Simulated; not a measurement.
No15+, configuration [Rn] 5f1 (not the ground configuration). Calculated with a radial shooting solver on a logarithmic mesh with Libxc functionals: Dirac Kohn-Sham, PBE, spin-unpolarised, spherical densities, finite nucleus; open shells are shared between the two j in proportion to 2j + 1; Fermi nuclear charge, rms radius 5.9 fm (estimated from 0.836 A^(1/3) + 0.57 fm).

Spin-orbit splittings of the eigenvalues, e(l+1/2) - e(l-1/2), with zeta = 2 splitting/(2l+1) and mean radii in bohr:

shell,occ.,splitting (eV),zeta (eV),<r> j=l-1/2,<r> j=l+1/2
2p,6,6484,4323,0.03805,0.04975
3p,6,1534,1023,0.1169,0.1377
3d,10,289.9,115.9,0.1180,0.1240
4p,6,421.8,281.2,0.2662,0.3055
4d,10,74.11,29.64,0.2984,0.3095
4f,14,20.95,5.985,0.2906,0.2958
5p,6,116.9,77.90,0.5513,0.6244
5d,10,18.56,7.424,0.6631,0.6844
5f,1,4.088,1.168,0.7757,0.7863
6p,6,34.59,23.06,1.070,1.191
6d,0,5.418,2.167,1.317,1.350
7p,0,14.11,9.406,1.833,1.989

The run behind this took 0.27 s of wall time on one thread (processor not recorded).
